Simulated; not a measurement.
Reaction (hydrogenolysis of the Si–Si bond): `N=C=C[SiH2][SiH3]` + H₂ → `N=C=C[SiH3]` + SiH₄

Gas-phase electronic energies from the program, PBE0-D4/def2-TZVP geometries. CCSD(T)/CBS is the MP2 limit (def2-TZVPP, def2-QZVPP) plus CCSD(T) − MP2 in def2-TZVPP, frozen cores. This one scheme is used for every species. Each species was taken in one conformer, which may not be the lowest.

```csv
species,HF/def2-TZVPP energy (Eh)
`N=C=C[SiH2][SiH3]`,-712.15333
H₂,-1.13290
`N=C=C[SiH3]`,-422.04760
SiH₄,-291.25838
```

Question: Work out ΔE.

Answer: ΔE = (-422.04760) + (-291.25838) − (-712.15333) − (-1.13290) = -0.01975 Eh = -51.9 kJ/mol. CCSD(T)/CBS gives -19.0 kJ/mol.

Question: What do rigid-rotor, harmonic-oscillator terms from PBE0-D4/def2-TZVP frequencies (298.15 K, 1 bar) make of the CCSD(T)/CBS value? (Best estimate.)

Answer: The calculation gave: ΔZPE = +10.4 kJ/mol, ΔH = -13.5 kJ/mol, ΔS = 11 J/(mol·K), ΔG = -16.8 kJ/mol. Modes under 50 cm⁻¹ make the entropy rough.

Largest T1 diagnostic among the species: 0.015.

Leaving LDA and LC-ωPBE aside and taking each functional with its dispersion term where it has one, the values, not all of them listed here, spread over 25.0 kJ/mol, from B2PLYP to revPBE-D4. From PBE to PBE0 (25 % exact exchange), in def2-TZVPP and without D4, ΔE moves by −5.7 kJ/mol. At CCSD(T), def2-SVP lies −14.1 kJ/mol from the extrapolated value and def2-TZVPP −3.5 kJ/mol.

Wall times of runs on species here (2 to 12 atoms): PBE-D4/def2-TZVPP single point (4 runs), 0.1 to 2.8 s each; CCSD(T)/def2-SVP single point (4 runs), 0.1 to 2.8 s each; MP2/def2-QZVPP single point (2 runs), 15 to 20 s each; PBE0-D4/def2-TZVP vibrational analysis (4 runs), 0.15 s to 2 min each. They ran on 2 to 4 threads of Arm Neoverse V1 or Intel Xeon 6975P-C (where recorded). Some hosts were shared with other jobs. The program was a development build.
